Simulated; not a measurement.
**Nudged elastic band run: CH5AlF2**

input.yaml

```yaml
crystal:
  periodic: [false, false, false]
  atoms:
    - { symbol: Al, position_ang: [0.077743, 0.035787, 0.078651] }
    - { symbol: H, position_ang: [0.058112, -0.310569, 1.664252] }
    - { symbol: C, position_ang: [1.7078, -0.046362, -0.987325] }
    - { symbol: H, position_ang: [1.928648, -1.076772, -1.295981] }
    - { symbol: H, position_ang: [1.633424, 0.552459, -1.903463] }
    - { symbol: H, position_ang: [2.578547, 0.312376, -0.423445] }
    - { symbol: F, position_ang: [-1.411061, -0.097282, -0.657885] }
    - { symbol: F, position_ang: [-0.030673, 1.951949, 0.802409] }
    - { symbol: H, position_ang: [-0.082341, 1.576514, 1.683988] }
basis:
  gaussian: { orbitals: "6-31G*" }
hamiltonian:
  xc: b3lyp
  dispersion: d4
neb:
  order_check: false
  images: 5
  f_tol: 0.05
  max_iterations: 10
  final_atoms:
    - { symbol: Al, position_ang: [-0.06539146, 0.71367714, -0.43933217] }
    - { symbol: H, position_ang: [0.31817306, -0.1860351, 2.06352395] }
    - { symbol: C, position_ang: [1.6652145, 0.03530438, -0.99000922] }
    - { symbol: H, position_ang: [1.69045902, -1.05999609, -0.97499874] }
    - { symbol: H, position_ang: [1.9003431, 0.35418181, -2.01315606] }
    - { symbol: H, position_ang: [2.46379375, 0.40930236, -0.33968011] }
    - { symbol: F, position_ang: [-1.46016292, -0.1443764, -0.67866073] }
    - { symbol: F, position_ang: [-0.25519545, 2.22787422, 0.20765791] }
    - { symbol: H, position_ang: [0.2029654, 0.54816769, 2.12585617] }
  initial_path:
    images:
      - { positions_ang: [[0.077743, 0.035787, 0.078651], [0.058112, -0.310569, 1.664252], [1.7078, -0.046362, -0.987325], [1.928648, -1.076772, -1.295981], [1.633424, 0.552459, -1.903463], [2.578547, 0.312376, -0.423445], [-1.411061, -0.097282, -0.657885], [-0.030673, 1.951949, 0.802409], [-0.082341, 1.576514, 1.683988]] }
      - { positions_ang: [[0.05096632, 0.02687587, 0.05525908], [0.04329538, -0.19927068, 1.74895227], [1.70348745, -0.03680927, -0.98849327], [1.9561496, -1.07412343, -1.24927959], [1.60755081, 0.52980521, -1.92592942], [2.5441993, 0.38025676, -0.41883733], [-1.43175044, -0.05839491, -0.71330492], [0.01730818, 1.93428392, 0.74190824], [-0.0310076, 1.39547653, 1.71092594]] }
      - { positions_ang: [[0.02418964, 0.01796474, 0.03186716], [0.02847876, -0.08797236, 1.83365253], [1.6991749, -0.02725653, -0.98966154], [1.9836512, -1.07147486, -1.20257817], [1.58167762, 0.50715141, -1.94839585], [2.5098516, 0.44813753, -0.41422966], [-1.45243987, -0.01950782, -0.76872484], [0.06528936, 1.91661884, 0.68140747], [0.02032579, 1.21443905, 1.73786389]] }
      - { positions_ang: [[-0.00258704, 0.00905361, 0.00847525], [0.01366214, 0.02332595, 1.9183528], [1.69486235, -0.0177038, -0.9908298], [2.0111528, -1.06882629, -1.15587676], [1.55580443, 0.48449762, -1.97086227], [2.4755039, 0.51601829, -0.409622], [-1.47312931, 0.01937927, -0.82414476], [0.11327054, 1.89895376, 0.62090671], [0.07165919, 1.03340158, 1.76480183]] }
      - { positions_ang: [[-0.02352185, 0.24392812, -0.14079389], [0.11516578, -0.04646106, 1.96674318], [1.68497973, -3.441e-05, -0.99055628], [1.90425487, -1.06588289, -1.09558409], [1.67065065, 0.44105901, -1.9849602], [2.47160052, 0.48044631, -0.38630803], [-1.46880718, -0.03520595, -0.77565008], [-0.00955145, 2.00859391, 0.48315711], [0.11542793, 0.87165695, 1.88515328]] }
      - { positions_ang: [[-0.04445666, 0.47880263, -0.29006303], [0.21666942, -0.11624808, 2.01513356], [1.67509712, 0.01763499, -0.99028275], [1.79735695, -1.06293949, -1.03529141], [1.78549687, 0.39762041, -1.99905813], [2.46769714, 0.44487434, -0.36299407], [-1.46448505, -0.08979118, -0.7271554], [-0.13237345, 2.11823407, 0.34540751], [0.15919667, 0.70991232, 2.00550472]] }
      - { positions_ang: [[-0.06539146, 0.71367714, -0.43933217], [0.31817306, -0.1860351, 2.06352395], [1.6652145, 0.03530438, -0.99000922], [1.69045902, -1.05999609, -0.97499874], [1.9003431, 0.35418181, -2.01315606], [2.46379375, 0.40930236, -0.33968011], [-1.46016292, -0.1443764, -0.67866073], [-0.25519545, 2.22787422, 0.20765791], [0.2029654, 0.54816769, 2.12585617]] }
```

Run as:

```bash
$ dft run input.yaml --threads 1 --pin off --max-ram 2048MiB --backend cpu --events-out ev --progress --plain --runs-dir out
```

Output, in part (warnings, iteration lines):

```
NEB end point (image 0): max|allowed force component| = 2.606e-2 eV/Å (the criterion of neb.relax_end_points is 1.000e-2)
NEB end point (image 6): max|allowed force component| = 2.596e-2 eV/Å (the criterion of neb.relax_end_points is 1.000e-2)
NEB iter   1: max|band force component| = 3.988e0 eV/Å  barrier→ = 0.6814 eV  barrier← = 2.2018 eV  Δτ_max = 0.2000 Å  (164 SCF iters)
NEB iter   2: max|band force component| = 2.567e0 eV/Å  barrier→ = 0.0613 eV  barrier← = 1.5817 eV  Δτ_max = 0.1981 Å  (133 SCF iters)
NEB iter   3: max|band force component| = 1.789e0 eV/Å  barrier→ = 0.0813 eV  barrier← = 1.6017 eV  Δτ_max = 0.1754 Å  (133 SCF iters)
NEB iter   4: max|band force component| = 1.887e0 eV/Å  barrier→ = 0.0322 eV  barrier← = 1.5526 eV  Δτ_max = 0.0863 Å  (129 SCF iters)
NEB iter   5: max|band force component| = 6.595e-1 eV/Å  barrier→ = 0.0290 eV  barrier← = 1.5494 eV  Δτ_max = 0.1372 Å  (119 SCF iters)
NEB iter   6: max|band force component| = 2.292e-1 eV/Å  barrier→ = 0.0281 eV  barrier← = 1.5484 eV  CI = image 1  Δτ_max = 0.0835 Å  (114 SCF iters)
NEB iter   7: max|band force component| = 3.149e-1 eV/Å  barrier→ = 0.0290 eV  barrier← = 1.5494 eV  CI = image 1  Δτ_max = 0.0386 Å  (118 SCF iters)
NEB iter   8: max|band force component| = 1.504e-1 eV/Å  barrier→ = 0.0291 eV  barrier← = 1.5495 eV  CI = image 1  Δτ_max = 0.0208 Å  (118 SCF iters)
NEB iter   9: max|band force component| = 1.023e-1 eV/Å  barrier→ = 0.0291 eV  barrier← = 1.5494 eV  CI = image 1  Δτ_max = 0.0276 Å  (110 SCF iters)
NEB iter  10: max|band force component| = 7.487e-2 eV/Å  barrier→ = 0.0290 eV  barrier← = 1.5494 eV  CI = image 1  Δτ_max = 0.0131 Å  (107 SCF iters)
Error: NEB band did not converge after 10 iterations: max|band force component| = 7.49e-2 eV/Å (threshold 5.0e-2); raise `neb.max_iterations` in a new run, which can start from the last band evaluated (`neb.initial_path`, with `crystal.atoms` and `neb.final_atoms` set to its first and last images), …
```

The run ended unconverged. The band didn't meet its force threshold, so its energies are provisional: the largest band force was still 0.07 eV/Å, and over the last iterations the top stayed at 0.03 eV. The orbitals stay closed-shell, which can raise the energy where a bond breaks towards radicals; this wasn't checked here.

Final band (atoms are numbered from 1 in the order of the input):

| image | path coordinate (Å) | energy (eV) | Al1–H2 (Å) | F8–H9 (Å) | H2–H9 (Å) |
| --- | --- | --- | --- | --- | --- |
| 0 | 0.00 | 0.000 | 1.62 | 0.96 | 1.89 |
| 1 | 0.45 | 0.029 | 1.69 | 1.03 | 1.34 |
| 2 | 0.82 | -0.375 | 1.81 | 1.35 | 0.95 |
| 3 | 1.19 | -1.168 | 2.05 | 1.74 | 0.77 |
| 4 | 1.56 | -1.442 | 2.33 | 2.10 | 0.75 |
| 5 | 1.93 | -1.513 | 2.58 | 2.45 | 0.75 |
| 6 | 2.31 | -1.520 | 2.69 | 2.59 | 0.75 |

Run time: 2.3 min on 1 thread of Arm Neoverse V1, on a shared host, peak memory 0.14 GiB.
